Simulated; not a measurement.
Reactions of CH7ClOSi2 (`CO[SiH2][SiH2]Cl`).

Program: an electronic-structure code. Geometries: PBE0-D4/def2-TZVP. ΔE: electronic, gas phase. CCSD(T)/CBS adds triple-zeta CCSD(T) − MP2 to the extrapolated MP2 energy (def2 sets, frozen cores). This one scheme is used for every species. DFT in def2-TZVPP. Each species was taken in one conformer, which may not be the lowest.

```csv
reaction,CCSD(T)/CBS(def2) (eV)
`CO[SiH2][SiH2]Cl` + `[SiH3]N[SiH2]S` → `[SiH3]N[SiH2][SiH2]Cl` + `CO[SiH2]S`,0.04
`CO[SiH2][SiH2]Cl` + CH₄ → `C[SiH2][SiH2]Cl` + CH₃OH,?
`CO[SiH2][SiH2]Cl` → `C[Si](O)([SiH3])Cl`,-1.33
`CO[SiH2][SiH2]Cl` + H–F → `CO[SiH2]F` + `[SiH3]Cl`,-1.66
`CO[SiH2][SiH2]Cl` + `OB[SiH3]` → `O[SiH2][SiH2]Cl` + `COB[SiH3]`,-0.09
`CO[SiH2][SiH2]Cl` + `S[SiH](Cl)Cl` → `Cl[SiH2]S[SiH](Cl)Cl` + `CO[SiH3]`,?
`CO[SiH2][SiH2]Cl` + `C1=C[SiH2]1` → `CO[SiH2][SiH3]` + `Cl[SiH]1C=C1`,-0.12
`CO[SiH2][SiH2]Cl` + `O[SiH3]` → `CO[SiH2][SiH2]O` + `[SiH3]Cl`,0.09
`CO[SiH2][SiH2]Cl` → `C[SiH2]O[SiH2]Cl`,-2.44
`CO[SiH2][SiH2]Cl` + HCl → `Cl[SiH2]Cl` + `CO[SiH3]`,?
```

Fill in the missing values. (Best estimate.)

The calculation gave: `CO[SiH2][SiH2]Cl` + CH₄ → `C[SiH2][SiH2]Cl` + CH₃OH: +0.92 eV; `CO[SiH2][SiH2]Cl` + `S[SiH](Cl)Cl` → `Cl[SiH2]S[SiH](Cl)Cl` + `CO[SiH3]`: -0.75 eV; `CO[SiH2][SiH2]Cl` + HCl → `Cl[SiH2]Cl` + `CO[SiH3]`: -1.06 eV.

Largest T1 diagnostic: 0.014, for `OB[SiH3]`.

Wall-clock times of runs on species here: PBE0-D4/def2-TZVP vibrational analysis (22 runs), 1.2 s to 7.8 min each. They ran on 2 to 4 threads of various AMD EPYC, Arm Neoverse and Intel Xeon processors (where recorded), plus one NVIDIA H100 GPU for one of the runs. Some shared hosts and GPUs; development build.
